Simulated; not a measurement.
Input (B2PLYP/def2-TZVPD):

Input:
```yaml
crystal:
  periodic: [false, false, false]
  atoms:
    - {symbol: Si, position_ang: [0.84394891, -0.21137922, 0.63542957]}
    - {symbol: H, position_ang: [2.06906816, -0.58134986, -0.13098070]}
    - {symbol: Cl, position_ang: [-0.81672664, 0.20827406, -0.51559020]}
basis:
  gaussian:
    orbitals: def2-TZVPD
hamiltonian:
  xc: {name: B2PLYP}
total_charge: 1
magnetization: {spin_polarized: true, initial_magnetization: 1}
correlation: {electrons: outside_noble_gas}
```

Output:

```
Functional definition: B2PLYP
integrals: 0.06 GiB planned
607 factors; integrals over basis functions are off by at most 2.5e-3 eV
mean field: 0.36 GiB planned
mean field evaluation 1: about -20395.1829 eV, gradient 2.4e1 eV
mean field evaluation 2: about -20395.2489 eV, gradient 2.4e1 eV
mean field evaluation 4: about -20398.4025 eV, gradient 2.9e0 eV
mean field evaluation 8: about -20398.4831 eV, gradient 1.2e-1 eV
mean field evaluation 16: about -20398.4835 eV, gradient 7.9e-4 eV
mean field -20398.48349064 eV, -749.6304416923 hartree, gradient 8.9e-6 eV, S^2 0.759039; 0 other end points of the search recorded, 0 dependent functions left out
10 core orbitals not correlated
reference -20398.48362318 eV, -749.6304465630 hartree; 6, 5 occupied and 82, 83 virtual orbitals, 607 factors
second order -8.73475341 eV of doubles, -0.00000000 eV of singles
Total energy: -20400.84200660 eV, -749.7171155551 hartree
```

This state (charge 1, doublet) is run at the relaxed geometry of the species with charge 0 and multiplicity 3.
